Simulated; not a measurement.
The numbers below are computed, except where a source is named.
Exchange energies: the exact (Fock) value of the Kohn-Sham orbitals and density-functional approximations, in hartree. Species: Og [Rn] 5f14 6d10 7s2 7p6; Bi [Hg] 6p3. Code: a radial shooting solver on a logarithmic mesh with Libxc functionals. Model: non-relativistic Kohn-Sham, LDA (Slater exchange, Perdew-Wang correlation), spin-polarised, spherical densities, point nucleus. Every spin shell is full or empty, so the densities are truly spherical. Functionals are evaluated on that one density, not self-consistently.

functional        Og        Bi
exact       -645.651  -366.035
LDA          -624.88   -352.32
RPBE         -643.90   -365.16
AM05         -625.74   -353.00
SOGGA        -635.51   -359.49
B86b         -645.24   -365.98
SCAN         -645.10   -366.18
Tao-Mo       -640.20   -362.94
MVS          -645.49   -366.26

Of two timed runs behind this, the shorter needed 0.43 s of wall time and the longer 0.51 s, on one thread (processor not recorded).
